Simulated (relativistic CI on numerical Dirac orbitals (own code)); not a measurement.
## Radial parameters of Md47+

Method of calculation: Dirac-Coulomb-Breit CI, KLI orbitals optimised for each configuration, a model potential for QED, unscaled Slater integrals (own radial code, finite nucleus).

Slater integrals F^k, G^k are unscaled and averaged over j, outside the closed core [Ar] 3d10 4d10; ζ comes from projecting the Hamiltonian with its Breit term on Σ l·s of the shell.

- 4s2.4p6.4f8: F^2(4f,4f) = 389870, F^4(4f,4f) = 255260, F^6(4f,4f) = 187050, ζ(4f) = 52629 cm⁻¹; <r>(4f) = 0.2718, <r^2>(4f) = 0.0841 (bohr units).
- 4s2.4p6.4f7.5s: F^2(4f,4f) = 392270, F^4(4f,4f) = 256930, F^6(4f,4f) = 188310, ζ(4f) = 53375, G^3(4f,5s) = 53000 cm⁻¹; <r>(4f) = 0.2704, <r^2>(4f) = 0.0832, <r>(5s) = 0.4805, <r^2>(5s) = 0.258 (bohr units).
- 4s2.4p5.4f9: ζ(4p) = 2.3275e+06, F^2(4f,4f) = 389370, F^4(4f,4f) = 254910, F^6(4f,4f) = 186790, F^2(4p,4f) = 353850, G^2(4p,4f) = 282030, G^4(4p,4f) = 206290, ζ(4f) = 52191 cm⁻¹; <r>(4p) = 0.2848, <r^2>(4p) = 0.09238, <r>(4f) = 0.2721, <r^2>(4f) = 0.08429 (bohr units).

Averages of the first 5 configurations, taken without configuration mixing, which lowers the lowest level and can move excited configurations by several eV; other configurations of the list can lie among them:

| Configuration | Parity | States | Average energy above the lowest level (eV) |
| --- | --- | --- | --- |
| 4s2.4p6.4f8 | even | 3003 | 72.1 |
| 4s2.4p6.4f7.5s | odd | 6864 | 493.1 |
| 4s2.4p5.4f9 | even | 12012 | 1008.2 |
| 4s.4p6.4f9 | odd | 4004 | 1498.1 |
| 4p6.4f9.5s | odd | 4004 | 3351.1 |

Cost: the calculation behind this took 2.8 s (wall time) on one thread (processor not recorded).
